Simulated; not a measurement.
Species: neutral flerovium. Configuration: [Rn] 5f14 6d10 7s2 7p2 (a chosen configuration; the ground configuration is not known).

Method: Dirac Kohn-Sham, PBE, spin-unpolarised, spherical densities, point nucleus; open shells fill j = l - 1/2 first; computed with a radial shooting solver on a logarithmic mesh with Libxc functionals.

Energy parts (hartree):
| part | energy |
|---|---|
| total | -49961.5778 |
| kinetic | 75267.3782 |
| electron-nucleus | -142137.4889 |
| Hartree | 17642.5902 |
| exchange-correlation | -734.0574 |

Orbitals (lengths in bohr, moments of r in powers of bohr; r(90%) holds 90 % of the orbital's charge):
orbital  occ.  eigenvalue (hartree)  r(90%)       <r^4>      <r^2>
1s1/2       2             -7459.142  0.0180   5.371e-08  0.0001293
2s1/2       2             -1530.128  0.0626   6.359e-06   0.001835
2p1/2       2             -1481.425  0.0527   3.332e-06   0.001181
2p3/2       4             -1036.481  0.0713  0.00001082   0.002336
3s1/2       2             -411.2181   0.153   0.0002323    0.01225
3p1/2       2             -389.9913   0.146   0.0001889    0.01074
3p3/2       4             -281.9524   0.180   0.0004407    0.01675
3d3/2       4             -253.0569   0.159   0.0002638    0.01223
3d5/2       6             -235.2187   0.167   0.0003249    0.01373
4s1/2       2             -118.4456   0.317    0.004369    0.05522
4p1/2       2             -108.5113   0.315    0.004239    0.05376
4p3/2       4             -77.54700   0.377    0.008749    0.07784
4d3/2       4             -63.43792   0.373    0.008226    0.07362
4d5/2       6             -58.59019   0.389    0.009739    0.08034
4f5/2       6             -40.10017   0.370    0.007851    0.06835
4f7/2       8             -38.66581   0.377    0.008490    0.07128
5s1/2       2             -31.24993   0.613     0.06260     0.2125
5p1/2       2             -26.87937   0.628     0.06869     0.2210
5p3/2       4             -17.90697   0.750      0.1400     0.3158
5d3/2       4             -11.93079   0.804      0.1821     0.3535
5d5/2       6             -10.69016   0.840      0.2172     0.3860
5f5/2       6              -3.60349   1.000      0.4359     0.5157
5f7/2       8              -3.33310    1.02      0.4806     0.5405
6s1/2       2              -5.89161    1.24       1.041     0.8640
6p1/2       2              -4.30439    1.33       1.383     0.9854
6p3/2       4              -2.35536    1.66       3.387      1.528
6d3/2       4              -0.62148    2.23       11.19      2.585
6d5/2       6              -0.46548    2.44       16.01      3.040
7s1/2       2              -0.49493    3.20       46.00      5.443
7p1/2       2              -0.18052    4.29       150.9      9.239
7p3/2       0              -0.05067    7.01        1078      23.55

The highest occupied level is 7p1/2 at -4.912 eV. Summed over all electrons, <r^2> = 83.58 bohr^2, which gives a Langevin (diamagnetic) susceptibility term of -66.2 x 10^-6 cm^3/mol.

Cost: the run behind this needed 0.22 s (wall time) on one thread (processor not recorded).
